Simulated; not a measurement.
BC7 (the lowest doublet isomer of a short search). Total charge 0; doublet. Geometry PBE-D4/def2-SVP, basis def2-TZVP.

| atom | x (Å) | y (Å) | z (Å) |
| --- | --- | --- | --- |
| B1 | 1.3057 | -0.6629 | 0.2369 |
| C2 | -0.7069 | 1.6999 | -0.7523 |
| C3 | 0.6350 | -1.8263 | 0.8149 |
| C4 | 0.5716 | 1.2542 | -0.6148 |
| C5 | -1.6138 | -0.4994 | 0.3208 |
| C6 | -1.3458 | 0.6585 | -0.2328 |
| C7 | -0.5102 | -1.2297 | 0.6001 |
| C8 | 1.6644 | 0.6058 | -0.3729 |

| run | HOMO (eV) | LUMO (eV) |
| --- | --- | --- |
| A | -6.66 | -3.86 |
| B | -5.76 | -5.15 |
| C | -5.64 | -4.77 |
| D | -7.73 | -2.79 |
| E | -5.96 | -4.42 |

The structure comes from a short search, and lower isomers may exist.

HOMO and LUMO are taken over both spins.

Question: The runs used CAM-B3LYP, LDA (SPW92), PBE, PBE0, r2SCAN. Estimate which is which.

Answer: A PBE0 (25 % exact exchange); B LDA (SPW92) (0 % exact exchange); C PBE (0 % exact exchange); D CAM-B3LYP (range-separated); E r2SCAN (0 % exact exchange). Exact exchange lowers occupied and raises empty levels; among semilocal functionals meta-GGAs tend to open the gap a little, and such runs are hard to tell apart. The gap grows from 0.60 eV (LDA (SPW92)) to 4.93 eV (CAM-B3LYP).

Time and hardware: 5 timed runs behind this (inputs of 8 atoms) took 2.1 to 8.5 s of wall time each (median 8 s), on 4 threads of Arm Neoverse V2. Of these: PBE-D4/def2-TZVP single point, 4.5 s. Launch command: `dft run in.yaml --threads 4 --pin off --events-out ev --progress --plain --max-ram 4787MiB`. The hosts were shared, and the program was a development build.
